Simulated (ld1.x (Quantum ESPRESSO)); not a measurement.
Transferability test, TM potential for holmium (Ho)

ld1.x (Quantum ESPRESSO) 7.5 input, shortened:

```
&input
   title='Ho', zed=67., rel=1, dft='PBE', iswitch=3,
   config='[Xe] 4f11 5d0 6s2 6p0'
 /
 &inputp
   pseudotype=2, tm=.true., lloc=2,
   nlcc=.true., rcore=1.25
 /
4
5S  1  0   2.00   0.00  2.15  2.15  0.0
5P  2  1   6.00   0.00  1.50  1.50  0.0
4F  4  3  11.00   0.00  1.25  1.25  0.0
5D  3  2   0.00   0.00  2.30  2.30  0.0
 &test
   configts(1)='4f11 5s2 5p6 5d0 6s2 6p0'
 /
```

Occupied shells without a wave of their own: 6s. They enter only through the test configuration that unscreens the potential, and ld1.x also counts them in the model core charge.

Energies are relative to the spin-unpolarised reference configuration 4f11 5s2 5p6 5d0 6s2 6p0; without spin polarisation the order of configurations can differ from experiment.

ld1.x takes every shell without a wave as core, so the model core holds the 6s electrons as well and exchange and correlation see them twice. This cancels in the reference configuration, but the file is broken for other ones, and its errors say nothing about a proper core correction.

| valence configuration | charge | ΔE all-electron (eV) | error AE − PS (meV) |
| --- | --- | --- | --- |
| 4f11 5s2 5p6 5d0 6s1 6p0 | +1 | 6.309 | +153 |
| 4f11 5s2 5p6 5d0 6s0 6p0 | +2 | 18.119 | +189 |
| 4f10 5s2 5p6 5d0 6s0 6p0 | +3 | 44.081 | +651 |
| 4f11 5s2 5p6 5d0 6s1 6p1 | 0 | 2.733 | +439 |
| 4f11 5s2 5p6 5d1 6s1 6p0 | 0 | 2.789 | +171 |
| 4f11 5s2 5p6 5d1 6s0 6p0 | +1 | 8.649 | +246 |
| 4f12 5s2 5p6 5d0 6s0 6p0 | +1 | 8.106 | +36 |

These tests converged, but a pseudo level misses the all-electron one widely, so the file describes the atom poorly there or has found another state: 4f10 5s2 5p6 5d0 6s0 6p0: empty 6p by 4.4 eV (a node warning on the way).

Cost: the run behind this needed 2.4 s of wall time on one thread (processor not recorded).
